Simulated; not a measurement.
One geometry of Cu(CO)(CN) (CuC₂NO), several levels of theory.

```yaml
crystal:
  periodic: [false, false, false]
  atoms:
    - {symbol: Cu, position_ang: [-0.001457, 0.014078, 0.020057]}
    - {symbol: C, position_ang: [0.004533, 0.018039, 1.860837]}
    - {symbol: O, position_ang: [0.009970, 0.006347, 2.987546]}
    - {symbol: C, position_ang: [-0.005939, -0.011335, -1.852158]}
    - {symbol: N, position_ang: [-0.007117, -0.027129, -3.016293]}
basis:
  gaussian: {orbitals: def2-TZVP, initial_orbitals: start.molden}
hamiltonian: {xc: {name: wB97M-V}}
scf: {omitted_lower_state_checks: [starts]}
output: {orbitals: {seedname: orbitals}}
```

The file start.molden holds the orbitals of an earlier run on this structure, at another level or in another basis.

```sh
$ dft run in.yaml --threads 4 --pin off --events-out ev --progress --plain --max-ram 3916MiB
```

It prints (some lines left out):

```
Functional definition: wB97M-V
1197 factors; their error is unknown
213 factors; integrals over basis functions are off by at most 5.1e-5 eV
mean field evaluation 1: about -50250.4185 eV, gradient 1.1e1 eV
mean field evaluation 2: about -50250.4878 eV, gradient 1.5e-1 eV
mean field evaluation 4: about -50250.5133 eV, gradient 1.2e-3 eV
mean field -50250.51327825 eV, -1846.6723019546 hartree, gradient 2.7e-5 eV, S^2 0.000000; 0 other end points of the search recorded, 0 dependent functions left out
reference -50250.51333184 eV, -1846.6723039237 hartree; 28, 28 occupied and 141, 141 virtual orbitals, 1197 factors
Total energy: -50250.51333184 eV, -1846.6723039237 hartree
Checks for a lower state left out: starts
```

Run time 3.9 s (4 threads of AMD EPYC 7B13 on a shared host).

First input, but with `gaussian: {orbitals: def2-TZVPD, initial_orbitals: start.molden}`, `hamiltonian: {xc: pbe, dispersion: d4}` (abridged; 1.4 s):

```
Functional definition: PBE
mean field -50241.61939037 eV, -1846.3454576034 hartree, gradient 4.8e-5 eV, S^2 0.000000
Total energy: -50241.71930241 eV, -1846.3491293029 hartree
Checks for a lower state left out: starts
```

First input, but with `gaussian: {orbitals: def2-TZVPD, initial_orbitals: start.molden}`, `hamiltonian: {xc: pbe0, dispersion: d4}` (abridged; 2.4 s):

```
Functional definition: PBE0
mean field -50241.00265633 eV, -1846.3227930454 hartree, gradient 1.3e-5 eV, S^2 0.000000
Total energy: -50241.08700395 eV, -1846.3258927634 hartree
Checks for a lower state left out: starts
```

First input, but with `hamiltonian: {xc: lda}` (abridged; 0.65 s):

```
Functional definition: SPW92
mean field -50133.95691558 eV, -1842.3889346311 hartree, gradient 3.3e-5 eV, S^2 0.000000
Total energy: -50133.95695815 eV, -1842.3889361956 hartree
Checks for a lower state left out: starts
```

As the first input, with `gaussian: {orbitals: STO-3G}`, `hamiltonian: {xc: hf}` (abridged; 1.4 s):

```
Functional definition: HF
mean field evaluation 16: about -49591.6226 eV, gradient 2.0e0 eV
mean field evaluation 32: about -49596.7350 eV, gradient 6.5e-2 eV
mean field evaluation 64: about -49596.7343 eV, gradient 1.3e-1 eV
mean field evaluation 96: about -49596.7352 eV, gradient 2.1e-3 eV
mean field -49596.73518786 eV, -1822.6464002795 hartree, gradient 3.5e-6 eV, S^2 0.000000
Total energy: -49596.73518786 eV, -1822.6464002795 hartree
Checks for a lower state left out: starts
```

Geometry: PBE0-D4/def2-SVP.
